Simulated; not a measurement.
Reactions of `C=C[SiH](C)O[SiH3]`.

Gas-phase electronic energies from the program, PBE0-D4/def2-TZVP geometries. CBS: MP2 limit from def2 TZ/QZ plus the TZ coupled-cluster correction, frozen cores. This one scheme is used for every species. Functionals use def2-TZVPP. B3LYP here is the variant with VWN-RPA as its local correlation; programs differ in this. def2 core potentials past Kr. For Br, Cd, Mg, Sn, Zr outer-core shells are correlated without core-valence functions, which leaves a few kJ/mol of doubt a bond. Scalar relativity is left out up to krypton. Each species was taken in one conformer, which may not be the lowest.

| reaction | MP2/CBS(def2) (eV) | r2SCAN-D4 (eV) | B3LYP-D4 (eV) | PBE0-D4 (eV) | CCSD(T)/CBS(def2) (eV) |
| --- | --- | --- | --- | --- | --- |
| `C=C[SiH](C)O[SiH3]` + `[MgH][SH]` → `C[S][MgH]` + `C=C[SiH2]O[SiH3]` | 0.88 | 0.91 | 0.85 | 0.87 | 0.87 |
| `C=C[SiH](C)O[SiH3]` + `N=C[O][AlH2]` → `[AlH2][O]/C=N\[SiH3]` + `C=C[SiH](C)O` | 0.63 | 0.62 | 0.66 | 0.60 | 0.67 |
| `C=C[SiH](C)O[SiH3]` + `C=C(N)S` → `C=CNC(=C)S` + `C[SiH2]O[SiH3]` | 0.45 | 0.36 | 0.37 | 0.36 | 0.48 |
| `C=C[SiH](C)O[SiH3]` + `[OH][Zr]([F])([F])[Br]` → `C[O][Zr]([F])([F])[Br]` + `C=C[SiH2]O[SiH3]` | 1.02 | 0.96 | 0.88 | 0.95 | 0.97 |
| `C=C[SiH](C)O[SiH3]` + `CO[SiH](O)Cl` → `C=C[Si](O)(Cl)OC` + `C[SiH2]O[SiH3]` | -0.04 | -0.04 | -0.04 | -0.04 | -0.04 |
| `C=C[SiH](C)O[SiH3]` + `C[SiH2]N` → `C[SiH2]N[SiH3]` + `C=C[SiH](C)O` | 0.53 | 0.53 | 0.56 | 0.49 | 0.53 |
| `C=C[SiH](C)O[SiH3]` + `[OH][Cd][F]` → `[F][Cd][O][SiH3]` + `C=C[SiH](C)O` | 0.05 | 0.04 | 0.08 | 0.04 | 0.05 |
| `C=C[SiH](C)O[SiH3]` + `NCCO` → `OCCN[SiH3]` + `C=C[SiH](C)O` | 0.65 | 0.63 | 0.66 | 0.60 | 0.66 |
| `C=C[SiH](C)O[SiH3]` + `C[SiH2][SnH3]` → `C[SiH](C)O[SiH3]` + `C=C[SiH2][SnH3]` | -0.01 | -0.02 | -0.01 | -0.01 | -0.01 |
| `C=C[SiH](C)O[SiH3]` + `O[SiH](O)S` → `O[SiH](O)S[SiH3]` + `C=C[SiH](C)O` | 0.42 | 0.40 | 0.50 | 0.34 | 0.45 |

Largest T1 diagnostic: 0.017, for `[OH][Cd][F]`.

Wall times of runs on species here (4 to 16 atoms): PBE0-D4/def2-TZVPP single point (25 runs), 0.7 to 10 s each on 2 to 4 threads, plus one NVIDIA H100 GPU for 3 of the runs; PBE0-D4/def2-TZVP vibrational analysis (20 runs), 12 s to 7.6 min each on 2 to 4 threads, plus one NVIDIA H100 GPU for 2 of the runs. They ran on various AMD EPYC, Arm Neoverse and Intel Xeon processors (where recorded). Some hosts and some GPUs were shared, and the program was a development build.
